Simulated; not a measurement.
All-electron atom: neutral promethium in [Kr] 4d10 4f5 5s2 5p4 6s2 5d2 (not the ground configuration). All-electron calculation, scalar-relativistic Kohn-Sham, r2SCAN, spin-polarised, spherical densities, finite nucleus; open shells are filled with parallel spins first (spin-orbit coupling, left out, can overturn this in heavy ions); meta-GGA in the generalised Kohn-Sham scheme; Fermi nuclear charge, rms radius 4.962 fm. Program: a radial shooting solver on a logarithmic mesh with Libxc functionals.

Normalised radial functions P(r) = r R(r), r in bohr:

r	6s up
0.001814	0.0216
0.002908	0.0305
0.004662	0.0411
0.007475	0.0506
0.01208	0.0526
0.01937	0.0353
0.03105	-0.0111
0.04978	-0.0707
0.08044	-0.0726
0.129	0.0434
0.2068	0.1207
0.3315	-0.0682
0.5357	-0.1553
0.8588	0.1897
1.377	0.2103
2.207	-0.3244
3.567	-0.5820
5.719	-0.3045
9.169	-0.0504
14.7	-0.0020

6s up: eigenvalue -4.682 eV, 5 radial nodes at r = 0.0283, 0.112, 0.293, 0.683, 1.70 bohr, <r> = 3.88 bohr, 90 % of the charge inside 5.66 bohr.

The run behind this took 0.37 s of wall time on one thread (processor not recorded).
